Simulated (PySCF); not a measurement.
Computed structure and properties of Bi(CH3)4F

System: Bi(CH3)4F (singlet); start: template (Cs). Method: PySCF 2.14.0, RKS r2SCAN, Bi def2-SVP with ECP60, C def2-SVP, H def2-SVP, F def2-SVP; non-relativistic Hamiltonian with scalar-relativistic core potentials where named; density fitting; no spin-orbit coupling.

Input of the relaxation:

```python
mol = gto.M(atom='''
Bi     0.00280     0.00485     0.00000
C      0.00280     0.00485     2.29900
H     -1.02488     0.00484     2.66230
H      0.51662    -0.88516     2.66230
H      0.51664     0.89483     2.66230
C      0.00280     0.00485    -2.29900
H     -1.02488     0.00484    -2.66230
H      0.51664     0.89483    -2.66230
H      0.51662    -0.88516    -2.66230
C      2.30181     0.00484     0.00000
H      2.66508     0.00485    -1.02770
H      2.66510     0.89482     0.51380
H      2.66508    -0.88516     0.51380
C     -1.14668     1.99586     0.00000
H     -1.32831     2.31047    -1.02770
H     -2.09909     1.86548     0.51380
H     -0.55757     2.75547     0.51380
F     -0.97761    -1.69324     0.00000''',
    basis={'Bi': 'def2-SVP', 'C': 'def2-SVP', 'H': 'def2-SVP', 'F': 'def2-SVP'},
    ecp={'Bi': 'def2-SVP'},
    charge=0, spin=0)
mf = dft.RKS(mol, xc='R2SCAN')
mf.grids.atom_grid = (50, 194)
mf = mf.density_fit()  # fitting sets: Bi def2-universal-JKFIT, C def2-universal-JKFIT, H def2-universal-JKFIT, F def2-universal-JKFIT
mf.conv_tol = 1e-08; mf.max_cycle = 55
mf.kernel(dm0)  # dm0: converged density of the start geometry
# quasi-Newton relaxation in Cartesian coordinates to a largest gradient under 0.00045 Eh/bohr, steps kept in the point group
```

Run from Python with OMP_NUM_THREADS=4; the lines above give its settings. Where DIIS fails, smearing, a level shift and second-order steps follow.
It took 11 min on 4 threads of AMD EPYC (Zen 3) (shared host), from the converged density of the start.

Course of the relaxation:

| step | energy above end (eV) | largest force component within the symmetry (eV/Å) |
| --- | --- | --- |
| 0 | 0.4513 | 3.290 |
| 1 | 0.1910 | 0.343 |
| 2 | 0.1400 | 0.098 |
| 3 | 0.0941 | 0.161 |
| 4 | 0.0690 | 0.136 |
| 5 | 0.0448 | 0.106 |
| 6 | 0.0282 | 0.142 |
| 7 | 0.0194 | 0.087 |
| 23 | 0.0008 | 0.102 |
| 24 | 0.0004 | 0.045 |
| 25 | 0.0003 | 0.017 |
| 26 | 0.0002 | 0.016 |
| 27 | 0.0000 | 0.023 |
| 28 | 0.0000 | 0.010 |
(The steps between are left out.)

Relaxed geometry (C2v):

```xyz
18

Bi    0.0691    0.1197    0.0101
C    -0.1074   -0.1860    2.2596
H    -1.1782   -0.2423    2.4918
H     0.3792   -1.1415    2.4918
H     0.3808    0.6595    2.7651
C    -0.1818   -0.3149   -2.2110
H    -1.2599   -0.3842   -2.4019
H     0.2877    0.4983   -2.7827
H     0.2972   -1.2833   -2.4019
C     2.3394    0.3589   -0.0330
H     2.6312    0.8650   -0.9641
H     2.6579    0.9404    0.8441
H     2.7833   -0.6465    0.0027
C    -0.8588    2.2054   -0.0330
H    -0.5664    2.7112   -0.9641
H    -1.9515    2.0872    0.0027
H    -0.5146    2.7720    0.8441
F    -0.9941   -1.7218    0.0796
```

```
      contact      Å
 Bi1–C2 (CH3)  2.277
 Bi1–C6 (CH3)  2.277
Bi1–C10 (CH3)  2.283
Bi1–C14 (CH3)  2.283
  Bi1–F18 (F)  2.127
```

On the finer grid (75, 302):

```
HOMO                                                          : -5.51 eV
LUMO                                                          : -1.96 eV
Dipole about the centre of mass                               : 3.55 D
Set of Mulliken populations of Bi1 outside the core potential : s 3.59, p 8.13, d 10.34
D3(BJ) dispersion energy (not in the energies)                : -0.130 eV
```

```json
{"atom": "Bi1", "Mulliken (e)": "0.94", "Löwdin (e)": "0.98", "spin (e)": "0.00"}
{"atom": "C2", "Mulliken (e)": "-0.33", "Löwdin (e)": "-0.22", "spin (e)": "0.00"}
{"atom": "H3", "Mulliken (e)": "0.09", "Löwdin (e)": "0.04", "spin (e)": "0.00"}
{"atom": "H4", "Mulliken (e)": "0.09", "Löwdin (e)": "0.04", "spin (e)": "0.00"}
{"atom": "H5", "Mulliken (e)": "0.06", "Löwdin (e)": "0.03", "spin (e)": "0.00"}
{"atom": "C6", "Mulliken (e)": "-0.33", "Löwdin (e)": "-0.22", "spin (e)": "0.00"}
{"atom": "H7", "Mulliken (e)": "0.09", "Löwdin (e)": "0.04", "spin (e)": "0.00"}
{"atom": "H8", "Mulliken (e)": "0.06", "Löwdin (e)": "0.03", "spin (e)": "0.00"}
{"atom": "H9", "Mulliken (e)": "0.09", "Löwdin (e)": "0.04", "spin (e)": "0.00"}
{"atom": "C10", "Mulliken (e)": "-0.38", "Löwdin (e)": "-0.26", "spin (e)": "0.00"}
{"atom": "H11", "Mulliken (e)": "0.08", "Löwdin (e)": "0.03", "spin (e)": "0.00"}
{"atom": "H12", "Mulliken (e)": "0.08", "Löwdin (e)": "0.03", "spin (e)": "0.00"}
{"atom": "H13", "Mulliken (e)": "0.09", "Löwdin (e)": "0.04", "spin (e)": "0.00"}
{"atom": "C14", "Mulliken (e)": "-0.38", "Löwdin (e)": "-0.26", "spin (e)": "0.00"}
{"atom": "H15", "Mulliken (e)": "0.08", "Löwdin (e)": "0.03", "spin (e)": "0.00"}
{"atom": "H16", "Mulliken (e)": "0.09", "Löwdin (e)": "0.04", "spin (e)": "0.00"}
{"atom": "H17", "Mulliken (e)": "0.08", "Löwdin (e)": "0.03", "spin (e)": "0.00"}
{"atom": "F18", "Mulliken (e)": "-0.50", "Löwdin (e)": "-0.44", "spin (e)": "0.00"}
```

No frequency check is given here. The steps kept the symmetry Cs of the start, so a lower state may lie off it.

Taking off one CH3 (charge -1, singlet; the rest: singlet) in vacuum, both parts rigid, costs 10.37 eV; the small basis without counterpoise inflates it. Most of it is the attraction of opposite charges; other ways to part are cheaper, and one spin state was tried for the rest.

Rigid scan of CH3 along the line from its metal, all other atoms held (where the atom bridges, its other bond changes as well):

(distance to C2 (Å), energy (eV)): (1.98, 0.720), (2.08, 0.272), (2.18, 0.057), (2.28, 0.000), (2.38, 0.047), (2.48, 0.161), (2.68, 0.498), (2.98, 1.076), (3.38, 1.753), (3.88, 2.348)

Taking off one F (charge -1, singlet; the rest: singlet) in vacuum, both parts rigid, costs 8.43 eV; the small basis without counterpoise inflates it. Most of it is the attraction of opposite charges; other ways to part are cheaper, and one spin state was tried for the rest.

Rigid scan of F along the line from its metal, all other atoms held (where the atom bridges, its other bond changes as well):

(distance to F18 (Å), energy (eV)): (1.83, 1.094), (1.93, 0.406), (2.03, 0.087), (2.13, 0.000), (2.23, 0.059), (2.33, 0.207), (2.53, 0.629), (2.83, 1.329)

One start shape was tried, so this needn't be the lowest isomer.
